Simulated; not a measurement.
`F[CH2][Al]1[CH2][CH2]1` + NH₃ → `[NH2][Al]1[CH2][CH2]1` + `CF` at 298.15 K and 1 bar (ligand exchange at the Al–C bond).

Isolated molecules relaxed with PBE0-D4/def2-TZVP; ΔE leaves out vibrations. CCSD(T)/CBS adds triple-zeta CCSD(T) − MP2 to the extrapolated MP2 energy (def2 sets, frozen cores). This one scheme is used for every species. One conformer a species, not always the lowest. Close contacts that the SMILES don't draw, and that count in the energies: Al···F 2.09 Å in `F[CH2][Al]1[CH2][CH2]1`.

```
                 species  CCSD(T)/CBS energy (Eh)  H − E (kJ/mol)  S (J/(mol·K))
`F[CH2][Al]1[CH2][CH2]1`               -459.49339           231.5          351.7
                     NH₃                -56.50880           100.5          192.4
 `[NH2][Al]1[CH2][CH2]1`               -376.41160           220.8          307.5
                    `CF`               -139.63461           113.4          222.6
```

H − E and S are ideal-gas, rigid-rotor, harmonic terms from PBE0-D4/def2-TZVP, for one conformer and one mirror image of each species. 1 Eh = 2625.50 kJ/mol, R = 8.31446 J/(mol·K).

**Question.** By hand: ΔE, ΔH, ΔS and ΔG.

**Answer.** ΔE = (-376.41160) + (-139.63461) − (-459.49339) − (-56.50880) = -0.04402 Eh = -115.6 kJ/mol. Δ(H − E) = 220.8 + 113.4 − 231.5 − 100.5 = 2.2, so ΔH = -113.4 kJ/mol. ΔS = 307.5 + 222.6 − 351.7 − 192.4 = -14.0 J/(mol·K). ΔG = -113.4 − 298.15 × (-14.0)/1000 = -109.2 kJ/mol.

**Question.** By hand: the equilibrium constant, and the temperature at which ΔG would vanish if ΔH and ΔS stayed fixed.

**Answer.** log₁₀ K = −ΔG/(RT ln 10) = 19.1. ΔG = 0 at ΔH/ΔS = 8100 K, far beyond where these terms or the molecules hold.

The number of gas molecules stays the same, so ΔS is small and ΔH decides. A doubt of 5 kJ/mol in ΔE shifts log₁₀ K by 0.9 here. Other conformers and mirror images would add mixing entropy, several J/(mol·K) or more a flexible species. Modes under 60 cm⁻¹, often nearly free rotors, make the harmonic entropy too high. These are equilibria of isolated gas molecules and say nothing of rates. Largest T1 diagnostic: 0.012 (customary marks: 0.02 for closed shells, 0.045 for open ones).

Wall times of runs on species here (4 to 11 atoms): PBE0-D4/def2-TZVP relaxation (4 runs), 2.4 to 33 s each; PBE0-D4/def2-TZVP vibrational analysis (4 runs), 7.5 s to 1.9 min each. They ran on 2 to 4 threads of AMD EPYC 7R13 or Intel Xeon Platinum 8488C (where recorded). Some hosts were shared with other jobs. The program was a development build.
